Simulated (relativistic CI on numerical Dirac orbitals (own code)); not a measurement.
# Line list: Forbidden lines, Rf⁵⁷⁺

Calculated at this level of theory: Dirac-Coulomb-Breit CI, orbitals from a KLI potential per configuration, model QED (radiative potential, 1s self-energy scaled to tabulated hydrogen-like ionisation energies), unscaled Slater integrals (own radial code, finite nucleus).

Configurations in the expansion (outside the closed core [Ar] 3d10): 4s2 4p6 4d10 4f, 4s2 4p6 4d9 4f2, 4s2 4p5 4d10 4f2, 4s2 4p6 4d10 5s, 4s2 4p4 4d10 4f3, 4s2 4p6 4d10 5p, 4s 4p6 4d10 4f2, 4s2 4p6 4d9 4f 5s, 4s2 4p6 4d8 4f2 5s, 4s2 4p6 4d10 5d, 4s2 4p6 4d9 5s2, 4s2 4p6 4d9 4f 5p, 4s2 4p6 4d10 5f, 4p6 4d10 4f3, 4s2 4p6 4d9 5s 5p, 4s2 4p6 4d10 5g. Levels of other configurations are missing.

| λ vac (Å) | Lower | Upper | Type | A (s⁻¹) | E lower (10³ cm⁻¹) | E upper (10³ cm⁻¹) |
| --- | --- | --- | --- | --- | --- | --- |
| 30.798 | 4s2 4p6 4d10 4f 2F°_5/2 [1] | 4s2 4p6 4d9 4f2 2P_1/2 [41] | M2 | 6.90e+04 | 0.0 | 3246.9 |
| 31.963 | 4s2 4p6 4d10 4f 2F°_5/2 [1] | 4s2 4p6 4d9 4f2 4D_1/2 [30] | M2 | 4.42e+05 | 0.0 | 3128.6 |
| 32.305 | 4s2 4p6 4d10 4f 2F°_7/2 [2] | 4s2 4p6 4d9 4f2 2H_11/2 [49] | M2 | 1.57e+05 | 250.6 | 3346.1 |
| 33.540 | 4s2 4p6 4d10 4f 2F°_7/2 [2] | 4s2 4p6 4d9 4f2 2H_11/2 [39] | M2 | 1.27e+04 | 250.6 | 3232.1 |
| 252.61 | 4s2 4p6 4d9 4f2 2K_13/2 [6] | 4s2 4p6 4d9 4f2 2I_13/2 [38] | M1 | 1.48e+04 | 2828.6 | 3224.5 |
| 260.57 | 4s2 4p6 4d9 4f2 4H_9/2 [7] | 4s2 4p6 4d9 4f2 2H_11/2 [39] | M1 | 2.29e+04 | 2848.3 | 3232.1 |
| 307.73 | 4s2 4p6 4d9 4f2 4P_1/2 [12] | 4s2 4p6 4d9 4f2 2P_1/2 [41] | M1 | 1.89e+05 | 2922.0 | 3246.9 |
| 320.68 | 4s2 4p6 4d9 4f2 4H_9/2 [7] | 4s2 4p6 4d9 4f2 4H_11/2 [32] | M1 | 3.91e+04 | 2848.3 | 3160.1 |
| 329.31 | 4s2 4p6 4d9 4f2 4G_7/2 [5] | 4s2 4p6 4d9 4f2 4G_9/2 [28] | M1 | 2.17e+04 | 2811.9 | 3115.5 |
| 339.22 | 4s2 4p6 4d9 4f2 4I_11/2 [9] | 4s2 4p6 4d9 4f2 4H_11/2 [32] | M1 | 1.60e+04 | 2865.3 | 3160.1 |
| 344.63 | 4s2 4p6 4d9 4f2 4K_15/2 [16] | 4s2 4p6 4d9 4f2 4H_13/2 [47] | M1 | 3.08e+04 | 3047.5 | 3337.6 |
| 349.53 | 4s2 4p6 4d9 4f2 2K_13/2 [6] | 4s2 4p6 4d9 4f2 2H_11/2 [26] | M1 | 3.31e+04 | 2828.6 | 3114.7 |
| 356.34 | 4s2 4p6 4d9 4f2 2K_13/2 [6] | 4s2 4p6 4d9 4f2 4I_13/2 [25] | M1 | 8.96e+04 | 2828.6 | 3109.2 |
| 373.54 | 4s2 4p6 4d9 4f2 4H_11/2 [19] | 4s2 4p6 4d9 4f2 4H_13/2 [47] | M1 | 1.11e+05 | 3069.9 | 3337.6 |
| 374.20 | 4s2 4p6 4d9 4f2 4H_9/2 [7] | 4s2 4p6 4d9 4f2 4G_9/2 [28] | M1 | 2.38e+04 | 2848.3 | 3115.5 |
| 375.35 | 4s2 4p6 4d9 4f2 4H_9/2 [7] | 4s2 4p6 4d9 4f2 2H_11/2 [26] | M1 | 3.13e+04 | 2848.3 | 3114.7 |
| 391.85 | 4s2 4p6 4d9 4f2 4H_13/2 [21] | 4s2 4p6 4d9 4f2 4H_13/2 [47] | M1 | 1.19e+05 | 3082.4 | 3337.6 |
| 393.97 | 4s2 4p6 4d9 4f2 2K_13/2 [6] | 4s2 4p6 4d9 4f2 4H_13/2 [21] | M1 | 2.76e+04 | 2828.6 | 3082.4 |
| 399.04 | 4s2 4p6 4d10 4f 2F°_5/2 [1] | 4s2 4p6 4d10 4f 2F°_7/2 [2] | M1 | 1.80e+05 | 0.0 | 250.6 |
| 399.60 | 4s2 4p6 4d9 4f2 4K_15/2 [16] | 4s2 4p6 4d9 4f2 4K_17/2 [45] | M1 | 2.52e+05 | 3047.5 | 3297.7 |
| 401.01 | 4s2 4p6 4d9 4f2 4I_11/2 [9] | 4s2 4p6 4d9 4f2 2H_11/2 [26] | M1 | 1.14e+05 | 2865.3 | 3114.7 |
| 410.01 | 4s2 4p6 4d9 4f2 4I_11/2 [9] | 4s2 4p6 4d9 4f2 4I_13/2 [25] | M1 | 1.77e+05 | 2865.3 | 3109.2 |
| 432.34 | 4s2 4p6 4d9 4f2 4D_3/2 [10] | 4s2 4p6 4d9 4f2 4D_1/2 [30] | M1 | 9.60e+04 | 2897.3 | 3128.6 |
| 435.46 | 4s2 4p6 4d9 4f2 2H_9/2 [13] | 4s2 4p6 4d9 4f2 4H_11/2 [32] | M1 | 1.91e+05 | 2930.5 | 3160.1 |
| 448.58 | 4s2 4p6 4d9 4f2 2H_11/2 [26] | 4s2 4p6 4d9 4f2 4H_13/2 [47] | M1 | 4.28e+04 | 3114.7 | 3337.6 |
| 451.19 | 4s2 4p6 4d9 4f2 4H_9/2 [7] | 4s2 4p6 4d9 4f2 4H_11/2 [19] | M1 | 1.57e+05 | 2848.3 | 3069.9 |
| 456.91 | 4s2 4p6 4d9 4f2 2K_13/2 [6] | 4s2 4p6 4d9 4f2 4K_15/2 [16] | M1 | 2.27e+05 | 2828.6 | 3047.5 |
| 460.62 | 4s2 4p6 4d9 4f2 4I_11/2 [9] | 4s2 4p6 4d9 4f2 4H_13/2 [21] | M1 | 7.58e+04 | 2865.3 | 3082.4 |
| 462.89 | 4s2 4p6 4d9 4f2 4G_7/2 [11] | 4s2 4p6 4d9 4f2 4G_9/2 [28] | M1 | 1.56e+05 | 2899.5 | 3115.5 |
| 514.56 | 4s2 4p6 4d9 4f2 2L_17/2 [23] | 4s2 4p6 4d9 4f2 4K_17/2 [45] | M1 | 4.56e+04 | 3103.4 | 3297.7 |

Terms are leading LS components. Brackets give the number of a level in order of energy, since labels repeat. The list gives strong lines, with weight on those to low levels, among the lowest 200 of 1911 levels, so that lines to higher ones, which can be the strongest, are missing. Levels whose partners in the same complex of configurations lie outside the list can be far off, and so can their lines. Rates are taken at the computed energies, electric ones in the length gauge.

At this charge energies of transitions that change n are usually good to better than 1 %, and those within a shell (Δn = 0) to a few per cent.

LS names give the leading component of a level, which can be under half, so a name can repeat, a term be missing and a line seem to break the LS rules.

Run time: the calculation behind this took 2.3 s of wall time on one thread (processor not recorded).
